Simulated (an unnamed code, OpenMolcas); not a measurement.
**How methods differ on C3H2F4 ((1e)-1,3,3,3-tetrafluoro-1-propene)**

C3H2F4 has 9 atoms, charge 0, and is taken as a singlet. SMILES: `F/C=C/C(F)(F)F`. The shape is that of a PBE0-D4/def2-TZVP optimisation.

Each level gives the vertical energy of the triplet above the singlet (eV). The values are calculated.

```tsv
level	kind	program	value (eV)	CPU time (all runs)
HF/6-31G* (spherical functions)	Hartree–Fock	unnamed code	3.72	11 s
SVWN5/6-31G* (spherical functions)	LDA	OpenMolcas	4.86	–
PBE/6-31G* (spherical functions)	GGA	unnamed code	4.61	21 s
revPBE/6-31G* (spherical functions)	GGA	OpenMolcas	4.57	–
M06-L/6-31G* (spherical functions)	meta-GGA	OpenMolcas	4.62	–
r2SCAN0/6-31G* (spherical functions)	hybrid meta-GGA	unnamed code	4.26	62 s
HSE06/6-31G* (spherical functions)	range-separated hybrid	unnamed code	4.49	33 s
PBE-QIDH/6-31G* (spherical functions)	double hybrid	unnamed code	4.57	39 s
RPA@PBE0/6-31G* (spherical functions)	RPA	unnamed code	4.73	49 s
```

The values span 3.72 to 4.86 eV. CPU times are rough (shared hosts, several kinds of processor): they show what a rung costs within a factor of a few.

Hardware for the timed runs behind this: one thread of Arm Neoverse V1. The machines were shared with other jobs. The unnamed code was a development build.
